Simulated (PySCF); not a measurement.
The PySCF input:
```python
from pyscf import gto, scf, dft

mol = gto.M(
    atom='''
N    -0.00000000   -0.00000000   -1.17224503
N    -0.00000000   -0.00000000   -0.06654726
O     0.00000000    0.00000000    1.08394325
''',
    basis='6-31g**',
    verbose=4,
)

mf = dft.RKS(mol)
mf.xc = 'b3lyp'
mf.kernel()
```

Problem. What is the computed total energy (B3LYP/6-31G** in PySCF)?

Solution. -184.6509 Eh

Problem. Estimate the dipole moment that B3LYP/6-31G** returns for this input.

Solution. 0.14 D
